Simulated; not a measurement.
All-electron atom: Rn+ in [Xe] 4f14 5d10 6s1 6p6 (not the ground configuration).

Method: Dirac Kohn-Sham, PBE, spin-unpolarised, spherical densities, finite nucleus; Fermi nuclear charge, rms radius 5.6915 fm; computed with a radial shooting solver on a logarithmic mesh with Libxc functionals.

Energy parts (eV):
| part | energy |
|---|---|
| total | -642488.45 |
| kinetic | 761060.86 |
| electron-nucleus | -1635840.04 |
| Hartree | 243825.12 |
| exchange-correlation | -11534.38 |

Orbitals (lengths in bohr, moments of r in powers of bohr; <r^-3> diverges for s and p1/2; r(max) is where P^2 peaks):
orbital  occ.  eigenvalue (eV)    r(max)  <r^-3>
1s1/2       2        -98366.35  0.009127       -
2s1/2       2        -17905.20   0.05366       -
2p1/2       2        -17237.18   0.03889       -
2p3/2       4        -14486.75   0.04708   27700
3s1/2       2        -4398.880    0.1511       -
3p1/2       2        -4093.577    0.1403       -
3p3/2       4        -3471.517    0.1568    6674
3d3/2       4        -2972.353    0.1212    1178
3d5/2       6        -2842.102    0.1257   940.5
4s1/2       2        -1056.842    0.3381       -
4p1/2       2        -921.8442    0.3347       -
4p3/2       4        -765.4891    0.3674    1689
4d3/2       4        -546.1579    0.3569   274.6
4d5/2       6        -517.0231    0.3666   213.8
4f5/2       6        -230.7565    0.3187   49.66
4f7/2       8        -223.7152    0.3230   46.84
5s1/2       2        -211.6070    0.7210       -
5p1/2       2        -162.6343    0.7491       -
5p3/2       4        -129.9370    0.8228   350.1
5d3/2       4         -59.5172    0.9200   42.81
5d5/2       6         -55.0689    0.9466   32.72
6s1/2       1         -31.5200     1.637       -
6p1/2       2         -19.6166     1.849       -
6p3/2       4         -15.5255     2.077   42.06

The highest occupied level is 6p3/2 at -15.526 eV. The electron density at the nucleus is 3.759e+06 e/bohr^3. The density falls to 0.001 e/bohr^3 at r = 4.31 bohr.

Cost: the run behind this needed 0.19 s on one thread (processor not recorded).
